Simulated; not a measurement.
The numbers below are computed, except where a source is named.
All-electron atom: Rf4+ in [Hg] 5f14 6p5.75 7p0.25 (fractional occupations, a model configuration). Level of theory: scalar-relativistic Kohn-Sham, PBEsol, spin-polarised, spherical densities, point nucleus; open shells are filled with parallel spins first (spin-orbit coupling, left out, can overturn this in heavy ions) (a radial shooting solver on a logarithmic mesh with Libxc functionals).

Local quantities along the radius. ELF = 1/(1 + alpha^2) is the electron localisation function; alpha = (tau - tau_W)/tau_unif compares the Pauli kinetic energy density with that of the uniform gas (summed over spins). tau is taken from the large components.

```
   r/bohr * ELF (the largest magnitude, 1, reaches the edge; | marks zero)
0.0009116 |                                                      *
 0.001245 |                                                      *
 0.001715 |                                                      *
 0.002343 |                                                      *
 0.003227 |                                                      *
 0.004408 |                                                     *
 0.006022 |                                                    *
 0.008293 |                                             *
  0.01133 |                            *
   0.0156 |                 *
  0.02132 |                          *
  0.02935 |                                       *
   0.0401 |                                      *
  0.05479 |                     *
  0.07545 |                        *
   0.1031 |                                     *
   0.1419 |                        *
   0.1939 |                       *
    0.267 |                                      *
   0.3648 |                     *
   0.4984 |                        *
   0.6864 |                                 *
   0.9377 |                         *
    1.291 |                           *
    1.764 |                      *
    2.429 |  *
    3.319 |*
    4.534 |  *
    6.244 *
```

On this mesh the ELF has minima near r = 0.016, 0.064, 0.17, 0.43 bohr, which separate the shells, and maxima near 0.034 (0.75), 0.10 (0.70), 0.27 (0.71), 0.58 (0.63), 1.3 (0.52).

The calculation behind this needed 0.51 s of wall time on one thread of Arm Neoverse N1. The host was shared, so the time is rough.
